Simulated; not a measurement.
Reactions of `[NH2][SnH]([OH])[F]`.

Gas-phase electronic energies from the program, PBE0-D4/def2-TZVP geometries. CBS: MP2 limit from def2 TZ/QZ plus the TZ coupled-cluster correction, frozen cores. This one scheme is used for every species. Functionals use def2-TZVPP. Elements past krypton have def2 core potentials. For Br, Ga, Ge, In, Sn outer-core shells are correlated without core-valence functions, which leaves a few kJ/mol of doubt a bond. Scalar relativity is left out up to krypton. One conformer a species, not always the lowest.

```csv
reaction,MP2/CBS(def2) (kJ/mol),CCSD/CBS(def2) (kJ/mol),ωB97X-V (kJ/mol),CCSD(T)/CBS(def2) (kJ/mol)
`[NH2][SnH]([OH])[F]` + `O[C](F)(F)[GeH3]` → `[OH][SnH]([F])[F]` + `N[C](O)(F)[GeH3]`,-57,-54,-52,-54
`[NH2][SnH]([OH])[F]` + `CCl` → `[OH][SnH]([F])[CH2]Cl` + NH₃,27,29,31,27
`[NH2][SnH]([OH])[F]` + `C[N](C)[InH][Br]` → `C[N](C)[SnH]([OH])[F]` + `[NH2][InH][Br]`,8,7,6,8
`[NH2][SnH]([OH])[F]` → NH₃ + `[OH][Sn][F]`,-42,-38,-28,-37
`[NH2][SnH]([OH])[F]` + `F[SiH3]` → `[NH2][SnH]([OH])[SiH2]F` + H–F,56,58,65,56
`[NH2][SnH]([OH])[F]` + H₂ → `[OH][SnH2][F]` + NH₃,0,-12,-13,-7
`[NH2][SnH]([OH])[F]` → H–F + `[NH2][Sn][OH]`,22,30,47,30
`[NH2][SnH]([OH])[F]` + BH₃ → `[BH2][SnH]([OH])[F]` + NH₃,14,9,10,10
`[NH2][SnH]([OH])[F]` + `O=[CH][Ga]([OH])[OH]` → `[NH2][SnH]([OH])[CH]=O` + `[OH][Ga]([OH])[F]`,-4,-1,-2,-1
`[NH2][SnH]([OH])[F]` + H₂S → `[NH2][SnH]([OH])[SH]` + H–F,-7,3,12,0
```

Largest T1 diagnostic: 0.018, for `[OH][Sn][F]`.

Wall-clock times of runs on species here (2 to 14 atoms): PBE0-D4/def2-TZVPP single point (24 runs), 0.05 to 5.5 s each on 2 to 4 threads, plus one NVIDIA H100 GPU for 2 of the runs; PBE0-D4/def2-TZVP vibrational analysis (20 runs), 0.15 s to 2.9 min each on 2 to 4 threads, plus one NVIDIA H100 GPU for 2 of the runs. They ran on various AMD EPYC and Arm Neoverse processors (where recorded). Some hosts and some GPUs were shared, and the program was a development build.
